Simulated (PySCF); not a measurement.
Isomers of C6H9FN2Si, mass 156.052 u with the commonest isotopes. Method used: PBE0/pcSseg-1 in PySCF (dipole) on a GFN2-xTB geometry, gas phase. One conformer each, none proved a minimum here; rigid rotors.

Question: Order these by rotational constant B, largest first.
A. `[CH3:1][NH:2][Si@H:3]([F:4])[c:5]1[cH:6][cH:7][cH:8][cH:9][n:10]1` with C1–N2–Si3–F4 -64°, N2–Si3–C5–C6 157°
B. `[CH2:1]=[C:2]([n:3]1[cH:4][cH:5][cH:6][cH:7]1)[Si@@H:8]([NH2:9])[F:10]` with C1–C2–N3–C4 -156°, C1–C2–Si8–N9 -126°, C2–Si8–N9–H -50° and 164°
C. `[F:1][c:2]1[cH:3][c:4]([SiH3:5])[n:6]([CH:7]2[CH2:8][CH2:9]2)[n:10]1` with C4–N6–C7–C8 141°
D. `[CH2:1]=[CH:2][CH2:3][n:4]1[n:5][c:6]([F:7])[cH:8][c:9]1[SiH3:10]` with C1–C2–C3–N4 125°, C2–C3–N4–N5 104°
E. `[N:1]#[C:2][C@@H:3]1[CH2:4][CH2:5][NH:6][SiH2:7]/[C:8]1=[CH:9]/[F:10]` with C2–C3–C4–C5 -55°, C3–C4–C5–N6 -64°, C4–C5–N6–Si7 52°, C5–N6–Si7–C8 -35°

Answer: C (1104 MHz), E (1010 MHz), D (803.9 MHz), B (745.1 MHz), A (686.4 MHz).

Question: Order these by rotational constant A, smallest first.
A. `[CH3:1][NH:2][Si@H:3]([F:4])[c:5]1[cH:6][cH:7][cH:8][cH:9][n:10]1` with C1–N2–Si3–F4 -64°, N2–Si3–C5–C6 157°
B. `[N:1]#[C:2][C@@H:3]1[CH2:4][CH2:5][NH:6][SiH2:7]/[C:8]1=[CH:9]/[F:10]` with C2–C3–C4–C5 -55°, C3–C4–C5–N6 -64°, C4–C5–N6–Si7 52°, C5–N6–Si7–C8 -35°
C. `[CH2:1]=[C:2]([n:3]1[cH:4][cH:5][cH:6][cH:7]1)[Si@@H:8]([NH2:9])[F:10]` with C1–C2–N3–C4 -156°, C1–C2–Si8–N9 -126°, C2–Si8–N9–H -50° and 164°
D. `[F:1][c:2]1[cH:3][c:4]([SiH3:5])[n:6]([CH:7]2[CH2:8][CH2:9]2)[n:10]1` with C4–N6–C7–C8 141°
E. `[CH2:1]=[CH:2][CH2:3][n:4]1[n:5][c:6]([F:7])[cH:8][c:9]1[SiH3:10]` with C1–C2–C3–N4 125°, C2–C3–N4–N5 104°

Answer: D (1215 MHz), B (1411 MHz), E (1767 MHz), C (2440 MHz), A (2524 MHz).

Question: Order these by rotational constant C, largest first.
A. `[CH3:1][NH:2][Si@H:3]([F:4])[c:5]1[cH:6][cH:7][cH:8][cH:9][n:10]1` with C1–N2–Si3–F4 -64°, N2–Si3–C5–C6 157°
B. `[CH2:1]=[CH:2][CH2:3][n:4]1[n:5][c:6]([F:7])[cH:8][c:9]1[SiH3:10]` with C1–C2–C3–N4 125°, C2–C3–N4–N5 104°
C. `[N:1]#[C:2][C@@H:3]1[CH2:4][CH2:5][NH:6][SiH2:7]/[C:8]1=[CH:9]/[F:10]` with C2–C3–C4–C5 -55°, C3–C4–C5–N6 -64°, C4–C5–N6–Si7 52°, C5–N6–Si7–C8 -35°
D. `[F:1][c:2]1[cH:3][c:4]([SiH3:5])[n:6]([CH:7]2[CH2:8][CH2:9]2)[n:10]1` with C4–N6–C7–C8 141°

Answer: C (791.9 MHz), D (610.0 MHz), B (589.7 MHz), A (559.2 MHz).

```
                    SMILES  point group  Ia (u·Å²)  Ib (u·Å²)  Ic (u·Å²)      κ  μa (D)  μb (D)  μc (D)
      C=CCn1nc(F)cc1[SiH3]           C1     286.03     628.67     856.97  -0.64    3.36    1.20    0.10
N#C[C@@H]1CCN[SiH2]/C1=C/F           C1     358.19     500.36     638.19  -0.30    1.34    2.75    2.37
       CN[Si@H](F)c1ccccn1           C1     200.21     736.23     903.74  -0.87    1.92    0.89    0.65
   Fc1cc([SiH3])n(C2CC2)n1      near Cs     415.92     457.97     828.47   0.63    3.03    1.36    0.01
   C=C(n1cccc1)[Si@@H](N)F           C1     207.10     678.30     815.54  -0.86    0.50    1.23    0.04
```

Cost: 5 timed runs behind this (PBE0/pcSseg-1 NMR shielding; inputs of 19 atoms) took 47 to 86 s of wall time each (median 55 s), on one thread of various Arm Neoverse processors. The hosts were shared with other jobs, which can slow a run.
